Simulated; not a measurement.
Initial-state core-level shifts of the radon ion Rn2+ when its valence configuration changes from [Hg] 6p4. All-electron calculation, scalar-relativistic Kohn-Sham, PBE, spin-polarised, spherical densities, finite nucleus; open shells are filled with parallel spins first (spin-orbit coupling, left out, can overturn this in heavy ions); Fermi nuclear charge, rms radius 5.6915 fm. Program: a radial shooting solver on a logarithmic mesh with Libxc functionals. Shifts are changes of the shell-averaged eigenvalues in eV (positive: less bound); the change of the density at the nucleus, which sets a Mossbauer isomer shift, is in e/bohr^3, on a base of 4.094e+06.

| valence | 1s | 2s | 5s | 5p | density at nucleus |
|---|---|---|---|---|---|
| [Xe] 4f14 5d9.5 6s2 6p4.5 | -3.750 | -3.894 | -3.295 | -3.072 | +61.3 |
| [Xe] 4f13 5d10 6s2 6p5 | -24.403 | -26.240 | -11.892 | -10.101 | +433.3 |
| [Xe] 4f14 5d10 6s1 6p5 | -1.819 | -1.789 | -1.761 | -1.730 | -585.3 |
| [Xe] 4f14 5d9.5 6s1 6p5.5 | -5.545 | -5.660 | -5.027 | -4.770 | -538.3 |
| [Xe] 4f13.5 5d9.5 6s1 6p6 | -17.682 | -18.712 | -10.944 | -9.787 | -344.0 |
| [Xe] 4f14 5d10 6p6 | -3.647 | -3.586 | -3.522 | -3.459 | -1184.3 |
| [Xe] 4f14 5d9 6s2 6p5 | -7.507 | -7.799 | -6.567 | -6.114 | +123.4 |
| [Xe] 4f14 5d9.5 6s1.5 6p5 | -4.651 | -4.780 | -4.165 | -3.925 | -237.3 |
| [Xe] 4f13 5d10 6s1 6p6 | -26.176 | -27.985 | -13.599 | -11.777 | -195.7 |

Cost: 10 timed runs behind this needed 0.28 to 0.29 s of wall time each (median 0.29 s), on one thread of Arm Neoverse V2. The hosts were shared, so the times are rough.
